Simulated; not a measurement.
Program: an electronic-structure code. Geometries: PBE0-D4/def2-TZVP. ΔE: electronic, gas phase. CCSD(T)/CBS adds triple-zeta CCSD(T) − MP2 to the extrapolated MP2 energy (def2 sets, frozen cores). Functionals use def2-TZVPP. For Ge outer-core shells are correlated without core-valence functions, which leaves a few kJ/mol of doubt a bond. Scalar relativity is left out up to krypton. One conformer a species, not always the lowest.

Reaction (formal exchange of groups at a Ge–C bond): `C/C(F)=[CH]/[GeH3]` + `[GeH3][GeH2][GeH2][GeH3]` → `[GeH3][GeH2][GeH2][GeH2][GeH3]` + `C=C(C)F`

```
          level  ΔE (eV)
           BLYP    -0.46
CCSD/def2-TZVPP    -0.47
```

What does CCSD(T)/CBS give? (Best estimate.)

The calculation gave: -0.50 eV. The listed levels differ from it by 0.04, 0.03 eV.

Largest T1 diagnostic among the species: 0.012.

In def2-TZVPP, CCSD(T) changes the Hartree–Fock value by −0.08 eV (the triples alone add −0.00 eV) and MP2 changes it by −0.08 eV. Leaving LDA and LC-ωPBE aside and taking each functional with its dispersion term where it has one, the values, not all of them listed here, spread over 0.13 eV, from HSE06-D4 to B97M-V. At CCSD(T), def2-SVP lies +0.10 eV from the extrapolated value and def2-TZVPP +0.03 eV.

CCSD(T)/CBS has its own doubt, a few kJ/mol and more with outer-core shells, so smaller differences from it don't rank the levels.

Wall times of runs on species here (9 to 14 atoms): LC-wPBE/def2-TZVPP single point (2 runs), 1.3 to 3.3 s each on 4 threads; PBE0-D4/def2-TZVP vibrational analysis (3 runs), 53 s to 3.8 min each on 3 to 4 threads, plus one NVIDIA H100 GPU for one of the runs. The processor was Arm Neoverse V1 (where recorded). Some hosts and some GPUs were shared, so the times are rough. The program was a development build.
